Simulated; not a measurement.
Results of a calculation; reference values are marked as such.
Cf3+, 95 electrons, occupied as [Rn] 5f8 7p1 (not the ground configuration).

Level of theory: scalar-relativistic Kohn-Sham, PBE, spin-polarised, spherical densities, point nucleus; open shells are filled with parallel spins first (spin-orbit coupling, left out, can overturn this in heavy ions) (a radial shooting solver on a logarithmic mesh with Libxc functionals).

Energy parts (Ry):
total: -65887.3056
kinetic: 80035.2546
electron-nucleus: -168883.4149
Hartree: 24018.9460
exchange-correlation: -1058.0914

Orbitals (lengths in bohr, moments of r in powers of bohr; <r^-3> diverges for s and p1/2):
orbital  occ.  eigenvalue (Ry)      <r>  <r^-3>
1s up       1        -9986.624  0.01236       -
1s down     1        -9986.624  0.01236       -
2s up       1        -1916.131  0.05189       -
2s down     1        -1916.129  0.05189       -
2p up       3        -1551.197  0.04936   62540
2p down     3        -1551.195  0.04936   62540
3s up       1        -495.5577   0.1341       -
3s down     1        -495.4950   0.1341       -
3p up       3        -395.8636   0.1401   15560
3p down     3        -395.7969   0.1400   15560
3d up       5        -318.3973   0.1278    1622
3d down     5        -318.3448   0.1278    1622
4s up       1        -132.9238   0.2886       -
4s down     1        -132.8837   0.2886       -
4p up       3        -100.4824   0.3140    4231
4p down     3        -100.4494   0.3140    4230
4d up       5        -70.99180   0.3247   407.2
4d down     5        -70.95476   0.3246   407.1
4f up       7        -40.80255   0.3156   93.38
4f down     7        -40.74276   0.3155   93.37
5s up       1        -32.57006   0.5890       -
5s down     1        -32.37820   0.5876       -
5p up       3        -22.26815   0.6668    1071
5p down     3        -22.02150   0.6651    1081
5d up       5        -12.27622   0.7702   86.55
5d down     5        -11.98765   0.7685   87.38
5f up       7         -3.12007    1.077   10.98
5f down     1         -2.83474    1.095   10.80
6s up       1         -6.87443    1.266       -
6s down     1         -6.61939    1.277       -
6p up       3         -4.30629    1.549   187.2
6p down     3         -4.11977    1.570   178.4
7p up       1         -1.45690    3.601   32.60

The highest occupied level is 7p up at -19.822 eV. Spin moment in Bohr magnetons: 7. The density falls to 0.001 e/bohr^3 at r = 4.43 bohr.

The calculation behind this took 0.35 s on one thread (processor not recorded).
